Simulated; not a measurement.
The vanadium ion V+, 22 electrons, occupied as [Ar] 3d4 (the NIST ground configuration). All-electron calculation, Dirac Kohn-Sham, Wu-Cohen GGA, spin-unpolarised, spherical densities, point nucleus; open shells fill j = l - 1/2 first. Program: a radial shooting solver on a logarithmic mesh with Libxc functionals.

Normalised radial functions P(r) = r R(r) (large component), r in bohr:

r	2s1/2	2p3/2	3p1/2
0.004895	0.2910	0.0086	0.0038
0.006425	0.3668	0.0145	0.0061
0.008367	0.4541	0.0241	0.0098
0.01098	0.5570	0.0402	0.0160
0.01441	0.6686	0.0665	0.0259
0.01877	0.7761	0.1071	0.0410
0.02464	0.8688	0.1724	0.0651
0.03234	0.9154	0.2722	0.1015
0.04245	0.8774	0.4188	0.1543
0.05527	0.7168	0.6167	0.2243
0.07255	0.3857	0.8817	0.3154
0.09523	-0.1226	1.1954	0.4173
0.124	-0.7371	1.5067	0.5053
0.1628	-1.3663	1.7606	0.5459
0.2136	-1.7998	1.8509	0.4829
0.2782	-1.8705	1.7124	0.2792
0.3651	-1.5514	1.3436	-0.0811
0.4793	-0.9976	0.8575	-0.5218
0.6241	-0.4883	0.4336	-0.8900
0.8191	-0.1633	0.1562	-1.0594
1.075	-0.0347	0.0373	-0.9594
1.4	-0.0045	0.0057	-0.6881
1.838	-0.0003	0.0004	-0.3804
2.412	0.0000	0.0000	-0.1573
3.141	0.0000	0.0000	-0.0476
4.123	0.0000	0.0000	-0.0089
5.411	0.0000	0.0000	-0.0009
7.046	0.0000	0.0000	-0.0001
9.249	0.0000	0.0000	0.0000

2s1/2: eigenvalue -604.18 eV, 1 radial node at r = 0.0898 bohr, <r> = 0.308 bohr, 90 % of the charge inside 0.479 bohr. 2p3/2: eigenvalue -502.83 eV, 0 radial nodes, <r> = 0.275 bohr, 90 % of the charge inside 0.452 bohr. 3p1/2: eigenvalue -47.539 eV, 1 radial node at r = 0.346 bohr, <r> = 1.02 bohr, 90 % of the charge inside 1.59 bohr.

The calculation behind this needed 0.15 s (wall time) on one thread (processor not recorded).
